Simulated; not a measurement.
Bk52+, 45 electrons, occupied as [Kr] 4d9.

All-electron calculation, scalar-relativistic Kohn-Sham, SCAN, spin-polarised, spherical densities, finite nucleus; open shells are filled with parallel spins first (spin-orbit coupling, left out, can overturn this in heavy ions); meta-GGA in the generalised Kohn-Sham scheme; Fermi nuclear charge, rms radius 5.82 fm (estimated from 0.836 A^(1/3) + 0.57 fm). Program: a radial shooting solver on a logarithmic mesh with Libxc functionals.

Energy parts (eV):
total: -820166.38
kinetic: 996578.49
electron-nucleus: -1975178.10
Hartree: 169641.22
exchange-correlation: -11207.99

Orbitals (lengths in bohr, moments of r in powers of bohr; <r^-3> diverges for s and p1/2):
| orbital | occ. | eigenvalue (eV) | <r^-3> | <r^2> | <1/r> | <r^4> |
|---|---|---|---|---|---|---|
| 1s up | 1 | -134813.6 | - | 0.0002247 | 135.3 | 1.472e-07 |
| 1s down | 1 | -134813.5 | - | 0.0002247 | 135.3 | 1.472e-07 |
| 2s up | 1 | -27888.41 | - | 0.003329 | 31.96 | 0.00001957 |
| 2s down | 1 | -27887.39 | - | 0.003329 | 31.96 | 0.00001957 |
| 2p up | 3 | -23203.17 | 59740 | 0.003067 | 25.87 | 0.00001886 |
| 2p down | 3 | -23202.07 | 59740 | 0.003067 | 25.87 | 0.00001886 |
| 3s up | 1 | -9078.711 | - | 0.02100 | 11.82 | 0.0006631 |
| 3s down | 1 | -9077.916 | - | 0.02100 | 11.82 | 0.0006628 |
| 3p up | 3 | -7780.874 | 15130 | 0.02287 | 10.14 | 0.0008124 |
| 3p down | 3 | -7779.973 | 15130 | 0.02287 | 10.14 | 0.0008118 |
| 3d up | 5 | -6760.575 | 1593 | 0.01904 | 9.321 | 0.0006217 |
| 3d down | 5 | -6759.235 | 1593 | 0.01904 | 9.321 | 0.0006213 |
| 4s up | 1 | -4030.151 | - | 0.08609 | 5.529 | 0.01033 |
| 4s down | 1 | -4025.702 | - | 0.08612 | 5.528 | 0.01034 |
| 4p up | 3 | -3566.459 | 4900 | 0.09728 | 4.902 | 0.01334 |
| 4p down | 3 | -3562.175 | 4897 | 0.09733 | 4.900 | 0.01336 |
| 4d up | 5 | -3160.433 | 508.0 | 0.09826 | 4.531 | 0.01410 |
| 4d down | 4 | -3156.169 | 507.9 | 0.09831 | 4.530 | 0.01412 |

The highest occupied level is 4d down at -3156.2 eV. The density falls to 0.001 e/bohr^3 at r = 0.84 bohr. Spin moment in Bohr magnetons: 1.

Time and hardware: the calculation behind this took 0.18 s on one thread (processor not recorded).
